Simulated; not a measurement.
Species: Am+. Configuration: [Xe] 4f14 5d10 5f9 6p6 7s1 (not the ground configuration).

Method: Dirac Kohn-Sham, LDA (Slater exchange, Perdew-Wang correlation), spin-unpolarised, spherical densities, finite nucleus; open shells fill j = l - 1/2 first; Fermi nuclear charge, rms radius 5.9048 fm; computed with a radial shooting solver on a logarithmic mesh with Libxc functionals.

Energy parts (eV):
part                       energy
total                  -829330.25
kinetic                1031836.42
electron-nucleus      -2155537.40
Hartree                 307783.77
exchange-correlation    -13413.03

Orbitals (lengths in bohr, moments of r in powers of bohr):
orbital  occ.  eigenvalue (eV)       <r^4>
1s1/2       2        -124993.5   1.656e-07
2s1/2       2        -23638.89  0.00002208
2p1/2       2        -22855.87  0.00001246
2p3/2       4        -18366.17  0.00002485
3s1/2       2        -6030.784   0.0007842
3p1/2       2        -5666.269   0.0006589
3p3/2       4        -4623.223    0.001089
3d3/2       4        -4038.760   0.0006827
3d5/2       6        -3830.761   0.0007867
4s1/2       2        -1566.737     0.01567
4p1/2       2        -1399.466     0.01577
4p3/2       4        -1122.902     0.02481
4d3/2       4        -854.7948     0.02551
4d5/2       6        -804.4414     0.02884
4f5/2       6        -451.0814     0.02904
4f7/2       8        -437.5980     0.03080
5s1/2       2        -355.5593      0.2713
5p1/2       2        -288.6450      0.3206
5p3/2       4        -220.3549      0.5131
5d3/2       4        -121.9779      0.8484
5d5/2       6        -111.8709      0.9776
6p1/2       2         -37.8896       11.27
6p3/2       4         -27.2896       21.30
7s1/2       1          -9.4583       332.0
5f5/2       6          -9.3600       13.30
5f7/2       3          -8.2451       16.75

The highest occupied level is 5f7/2 at -8.245 eV. The density falls to 0.001 e/bohr^3 at r = 4.56 bohr. The electron density at the nucleus is 7.844e+06 e/bohr^3. Summed over all electrons, <r^2> = 73.42 bohr^2, which gives a Langevin (diamagnetic) susceptibility term of -58.2 x 10^-6 cm^3/mol.

The calculation behind this took 0.27 s (wall time) on one thread (processor not recorded).
